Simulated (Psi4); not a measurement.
MP2, SCS-MP2 and SOS-MP2 from spin components

System: BCl3 (SMILES ClB(Cl)Cl), singlet, geometry from GFN2-xTB. Level: MP2/6-31G (Psi4). Sums are taken with unrounded values, so a last digit can differ.

Input for Psi4:
```
memory 2 GB

molecule mol {
0 1
B    -0.000129    0.000175   -0.010652
Cl    0.026664    1.722908    0.028970
Cl    1.478870   -0.884263   -0.031397
Cl   -1.505497   -0.838697    0.005559
}

set {
  basis 6-31g
  reference rhf
}

energy('mp2')
print_variables()
```

It gave an SCF energy of -1403.159490 Eh, a same-spin correlation energy of -0.050083 Eh and an opposite-spin one of -0.139488 Eh.

Q: Work out the MP2, SCS-MP2 (6/5 and 1/3) and SOS-MP2 (1.3 and 0) correlation and total energies.

A: MP2: -0.139488 + (-0.050083) = -0.189571 Eh, total -1403.349060 Eh, as the program printed. SCS-MP2: 1.2 × (-0.139488) + (-0.050083)/3 = -0.184079 Eh, total -1403.343569 Eh. SOS-MP2: 1.3 × (-0.139488) = -0.181334 Eh, total -1403.340824 Eh. Opposite spins carry 74 % of the MP2 correlation; same-spin pairs are already kept apart by exchange.
